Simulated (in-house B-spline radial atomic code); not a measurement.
A calculation on the plutonium ion Pu³⁺ (with a hole in an inner shell): its settings, and results tabulated from the run. All numbers are computed (Dirac-Kohn-Sham LDA VWN5, spherical fractional occupations; Fermi nucleus of rms radius 5.8948 fm) with a radial B-spline atomic code at the basis-set limit, not measured.

In the input, a minus or plus after the letter marks the j = l - 1/2 or j = l + 1/2 subshell.

Command:
```bash
python run_scf.py task.json out
```
Settings (nuclear radius in fm, mass in u):
```
Z                94
configuration    1s2 2s2 2p6 3s2 3p6 3d10 4s2 4p6 4d10 4f14 5s2 5p6 5d-4 5d+5 5f6 6s2 6p6
hamiltonian      dirac
method           lda,vwn
spin_polarised   False
nucleus          fermi
rms_radius       5.8948
atomic_mass      244.0642
speed_of_light   137.035999084
```

Output (hartree, bohr):
```
 radial grid: 77 intervals, B-splines of order 8, outer radius 51.8919 bohr

 iter        energy (Eh)    residual
    1      -29631.954017    1.70e+00
    2      -29641.972566    5.60e-01
    3      -29649.283021    1.37e-01
    4      -29649.758875    4.38e-02
    5      -29649.799548    2.26e-02
    6      -29649.810588    5.00e-03
    7      -29649.810870    2.53e-03
    8      -29649.811182    2.67e-04
    9      -29649.811184    7.32e-06
   10      -29649.811184    2.06e-07

 total energy                    -29649.81118
 kinetic                           36669.9241
 electron-nucleus                 -76772.8503
 Hartree                           10935.3492
 exchange-correlation               -482.2342

 first-order corrections (not in the total)
   Gaunt                            45.4822
   retardation                      -4.7883
   frequency dependence             -1.1030
   self-energy                      37.2056
   Uehling                          -9.5833
   Wichmann-Kroll                    0.5230
   recoil                            0.0374

 orbital      occ     eigenvalue          <r>       <r^2>       <1/r>     <1/r^2>     <1/r^3>       r_max    small
 1s1/2      2.000     -4476.5653    0.0132382 0.000246868     127.154     44908.7           -    0.007824  1.34e-01
 2s1/2      2.000      -843.9946    0.0547304  0.00362155     32.3179     7280.67           -     0.04703  3.17e-02
 2p1/2      2.000      -815.7169    0.0441433  0.00247871     32.3293     2356.98           -     0.03332  3.19e-02
 2p3/2      4.000      -659.2955    0.0546437  0.00364043     23.3598     750.299     38197.2     0.04252  2.67e-02
 3s1/2      2.000      -215.3548     0.142611   0.0234393      11.736      1728.1           -      0.1328  1.09e-02
 3p1/2      2.000      -202.2177     0.133688   0.0209748       11.66     580.859           -      0.1227  1.09e-02
 3p3/2      4.000      -165.9761     0.152559   0.0270692     9.28352     187.692     9560.38      0.1409  9.36e-03
 3d3/2      4.000      -144.8620     0.131341   0.0202455     9.19053     106.601     1706.58      0.1081  9.26e-03
 3d5/2      6.000      -137.5880      0.13688    0.021861     8.72131     93.6761     1296.55      0.1129  8.88e-03
 4s1/2      2.000       -56.3430     0.309357    0.108205     5.03791     476.797           -      0.2952  3.99e-03
 4p1/2      2.000       -50.3379     0.307041    0.107467     4.93402     158.732           -      0.2907  3.90e-03
 4p3/2      4.000       -40.7754     0.344202    0.134584     4.11373     51.8818     2552.57       0.326  3.31e-03
 4d3/2      4.000       -31.1316      0.33988     0.13312     3.93842     28.2932     429.765      0.3132  3.10e-03
 4d5/2      6.000       -29.3833     0.350884    0.141636       3.773     24.8863     317.404      0.3233  2.96e-03
 4f5/2      6.000       -16.6792      0.33783    0.133402     3.51611     14.9816     79.4623      0.2732  2.62e-03
 4f7/2      8.000       -16.2148     0.343194    0.137519     3.45416     14.4024     74.1549      0.2775  2.56e-03
 5s1/2      2.000       -13.4597     0.638827     0.45643     2.25998     126.519           -       0.609  1.32e-03
 5p1/2      2.000       -11.0709     0.662018    0.492339     2.15093     40.3195           -      0.6246  1.23e-03
 5p3/2      4.000        -8.7183     0.741128    0.616605     1.84374     13.3947     625.873      0.6968  1.02e-03
 5d3/2      4.000        -5.1905     0.822658    0.768505     1.62531     6.43269     88.3529       0.748  8.23e-04
 5d5/2      5.000        -4.8375     0.850272    0.820947     1.56197     5.65205     64.2844      0.7714  7.77e-04
 5f5/2      2.571        -1.1148      1.25027     1.88489     1.05886     1.96986     7.96278      0.9616  3.85e-04
 5f7/2      3.429        -1.0706      1.28143     1.98325     1.03287     1.86423      7.2486      0.9798  3.68e-04
 6s1/2      2.000        -2.7941      1.39397     2.16842    0.960663     26.3784           -       1.283  3.30e-04
 6p1/2      2.000        -2.0811      1.54388     2.67221    0.857215     7.39784           -       1.392  2.68e-04
 6p3/2      4.000        -1.6799      1.76547     3.49111    0.731185     2.39219     102.641       1.584  2.05e-04
```

Cost of the run: 1 s on 1 thread of x86-64 server CPU (shared host).

For the Dirac Hamiltonian the kinetic term is c α·p + (β - 1)c².
